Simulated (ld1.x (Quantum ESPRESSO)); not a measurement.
# Building the ultrasoft potential for Pu (Z = 94) (PBE, scalar-relativistic).

ld1.x (Quantum ESPRESSO) 7.5 input, shortened:

```
&input
   title='Pu', zed=94., rel=1, dft='PBE', iswitch=3,
   config='[Rn] 5f6 6d0 7s2 7p0'
 /
 &inputp
   pseudotype=3, tm=.true., lloc=-1, rcloc=1.85,
   nlcc=.true., new_core_ps=.true., rcore=1.30,
   which_augfun='PSQ', rmatch_augfun_nc=.true.
 /
8
6S  1  0   2.00   0.00  1.95  2.30  0.0
7S  2  0   2.00   0.00  1.95  2.30  0.0
6P  2  1   6.00   0.00  2.80  3.85  0.0
7P  3  1   0.00   0.00  2.80  3.85  0.0
6D  3  2   0.00   0.00  2.65  3.25  0.0
6D  3  2   0.00   0.20  2.65  3.25  0.0
5F  4  3   6.00   0.00  1.65  1.80  0.0
5F  4  3   0.00   1.90  1.65  1.80  0.0
 &test
   configts(1)='5f6 6s2 6p6 6d0 7s2 7p0'
 /
```

All-electron outer shells of the reference configuration (PBE, scalar-relativistic, ld1.x):

| shell | level (eV) | outermost node (bohr) | outermost maximum (bohr) |
| --- | --- | --- | --- |
| 5p | -223.00 | 0.39 | 0.67 |
| 5d | -105.97 | 0.41 | 0.76 |
| 6s | -49.01 | 0.75 | 1.29 |
| 6p | -22.38 | 0.85 | 1.56 |
| 7s | -3.85 | 1.69 | 3.47 |
| 5f | -1.97 | 0.42 | 0.99 |
| 6d | -1.32 | 1.03 | 2.48 |
| 7p | -0.96 | 2.19 | 5.18 |

Task: Is a potential produced?

Result: No. ld1.x (Quantum ESPRESSO) 7.5 stopped with "compute_chi: n is too large": near the origin the numerical χ = (ε − T − V_loc)φ did not join its small-r series within 0.05 bohr.

The run behind this lasted 0.24 s of wall time on one thread (processor not recorded).
